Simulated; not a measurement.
The numbers below are computed, except where a source is named.
The zirconium ion Zr4+, 36 electrons, occupied as [Kr]. Code: a radial shooting solver on a logarithmic mesh with Libxc functionals. Model: Dirac Kohn-Sham, AM05, spin-unpolarised, spherical densities, finite nucleus; Fermi nuclear charge, rms radius 4.2694 fm.

Radial electron density D(r) = 4 pi r^2 rho(r):

r (bohr),D(r) (e/bohr)
0.00144,1.358
0.001875,2.174
0.002442,3.442
0.003205,5.449
0.004173,8.356
0.005477,12.67
0.007132,18.40
0.009287,25.68
0.01219,34.32
0.01587,42.58
0.02083,48.82
0.02713,50.59
0.03533,47.78
0.04637,43.36
0.06038,43.50
0.07925,51.38
0.1032,60.32
0.1344,59.00
0.1764,45.77
0.2297,37.07
0.3015,42.07
0.3925,45.11
0.5111,32.78
0.6709,16.03
0.8736,9.723
1.147,8.766
1.493,5.694
1.944,2.004
2.552,0.3214
3.323,0.02267
4.362,0.0004719

D(r) has 3 maxima, at r = 0.0261, 0.115, 0.368 bohr, and minima at 0.0531, 0.235 bohr, inside which lie 2.07, 11.07 electrons.

Run time: the calculation behind this needed 0.15 s (wall time) on one thread of Arm Neoverse N1. The host was shared with other jobs, which can slow a run.
